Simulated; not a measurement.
An input meant for B(H2O)Cl3 (BCl3OH2) (charge 0, singlet).

```yaml
crystal:
  periodic: [false, false, false]
  atoms:
    - {symbol: B, position_ang: [0.137414, -0.059133, -0.622458]}
    - {symbol: O, position_ang: [0.204724, 0.039026, 1.052904]}
    - {symbol: H, position_ang: [-0.405051, -0.649726, 1.380038]}
    - {symbol: H, position_ang: [-0.185508, 0.904409, 1.280979]}
    - {symbol: Cl, position_ang: [1.831095, -0.290739, -1.166617]}
    - {symbol: Cl, position_ang: [-0.613319, 1.551375, -1.059770]}
    - {symbol: Cl, position_ang: [-0.969364, -1.495212, -0.865076]}
basis:
  gaussian: {orbitals: cc-pVDZ}
hamiltonian: {xc: {name: HF}}
correlation: {method: mp2, frozen_orbitals: {B: 9}}
scf: {omitted_lower_state_checks: [starts]}
output: {forces: true}
```

```sh
$ dft run in.yaml --threads 4 --pin off --events-out ev --progress --plain --max-ram 3916MiB
```

Output, abridged:

```
Functional definition: HF
Error: "frozen_orbitals" has no count for O
```

Problem. What is wrong with this run?

Solution. Frozen orbitals are typed for one element alone, and the program wants a count for each (the count typed has to fit that element's core, too). The program refused the input.

Cost: the run behind this (7 atoms in its input) lasted 0.26 s of wall time on 4 threads of Intel Xeon at 2.5 GHz. The host was shared, and the program was a development build.
